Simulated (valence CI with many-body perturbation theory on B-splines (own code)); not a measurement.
# Fr15+: key properties

Level of theory: configuration interaction combined with many-body perturbation theory (CI+MBPT): four valence electrons over a frozen Dirac-Fock core [Xe] 4f14, radial functions for each j: 7 s, 7 p, 8 d, 6 f, 4 g, 1 h, with the one-electron correlation potential Σ1, the two-electron term Σ2, the three-electron term Σ3, Breit, model QED; selected CI, second order for the rest, scaled by the run's own slope (own B-spline code, finite nucleus).

No measured spectrum was set against this ion. As an estimate, terms of the open shell hold to 2 to 4 % of their energy, and close levels can change places. Excitations out of the core, of the other parity, are not computed and may begin above about 63.2 eV (a cautious bound); beyond it only levels of the ground parity were kept, without lifetimes.

Levels are named by their leading jj configuration (3d3/2^4 stands for four electrons in 3d with j = 3/2), which in mixed levels can hold well under half, so a name can repeat and another be missing.

Rates and lifetimes use the calculated energies. Strong lines usually hold to 10 to 20 %, long lifetimes can be off by a factor of two.

**Question.** What is the ground level?

**Answer.** (5d3/2^4) J=0, composition 55 % 5d4 3P + 35 % 5d4 5D + 10 % 5d4 1S.

**Question.** How well does LS coupling describe the low levels?

**Answer.** Among the lowest 20 levels the leading LS term, summed over configurations, holds 48 % on average. For single configurations the figures are 48 % in LS and 87 % in jj coupling. Terms mix most in the J = 4 level at 56937 cm⁻¹, where the leading one holds 30 %.

**Question.** What is the ionisation energy?

**Answer.** 325.36 eV; NIST lists 324 ± 3 eV (theoretical).

The calculation behind this took 5.4 min (wall time) on one thread of Intel Xeon at 2.3 GHz. The host was shared with other jobs.
